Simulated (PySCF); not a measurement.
`[CH3][Ge@H]1[CH2]C(=O)[C@H](F)[CH2]1`, C$_{5}$H$_{9}$FGeO

Cartesian coordinates in Å; atom numbers follow the order of the lines, from 1:
```xyz
17

C     2.470   -0.265   -0.006
Ge    0.722    0.167    0.814
C    -0.306    1.528   -0.216
C    -1.653    0.880   -0.367
O    -2.708    1.438   -0.250
C    -1.500   -0.622   -0.618
F    -2.727   -1.234   -0.711
C    -0.675   -1.219    0.513
H     2.327   -0.554   -1.044
H     2.946   -1.089    0.518
H     3.138    0.590    0.025
H     0.865    0.534    2.273
H    -0.409    2.516    0.225
H     0.139    1.645   -1.205
H    -1.012   -0.767   -1.592
H    -0.306   -2.208    0.247
H    -1.319   -1.329    1.385
```

Computed with PySCF 2.14.0, TDDFT PBE0/def2-SVPD circular dichroism and optical rotation, one conformer, gas phase. Geometry: GFN2-xTB.

The calculation is non-relativistic, which matters for the atoms heavier than Zn. States above about 7.3 eV (minus the energy of the highest occupied orbital) lie near or above the ionisation threshold and depend on the basis.

Stereocentres: Ge2 S, C6 S.

(1) What is the specific rotation at 633, 589.3, 546, 436, 405, 365, 355 nm?

(2) And for the mirror image at 589.3 nm?

(3) What is the molar rotation [Φ] = [α]·M/100 of the geometry above at 589.3 nm?

## Answers

(1) [α] in deg dm⁻¹ (g/mL)⁻¹:
```tsv
λ (nm)	origin-invariant length gauge	modified velocity gauge	length gauge (centre of mass)	isotropic polarisability (au)
633	+199.7	+193.9	+199.9	91.5
589.3	+244.9	+238.0	+245.2	91.8
546	+308.6	+299.9	+309.0	92.3
436	+687.4	+669.0	+688.0	94.1
405	+951.7	+926.7	+952.4	94.9
365	+1660.7	+1618.7	+1661.6	96.3
355	+1985.2	+1935.6	+1986.1	96.8
```

(2) -244.9 deg dm⁻¹ (g/mL)⁻¹ (origin-invariant length gauge): the same size and the opposite sign.

(3) With M = 176.75 g/mol, +432.9 deg cm² dmol⁻¹ (origin-invariant length gauge).

The first excitation lies at 4.33 eV (286 nm) with R = +27.1 × 10⁻⁴⁰ esu² cm² (velocity form).

The PySCF run behind this (17 atoms in its input) took 2.4 min of wall time on one thread of Arm Neoverse V1, with a peak memory of 1.1 GiB. The host was shared with other jobs, which can slow a run.
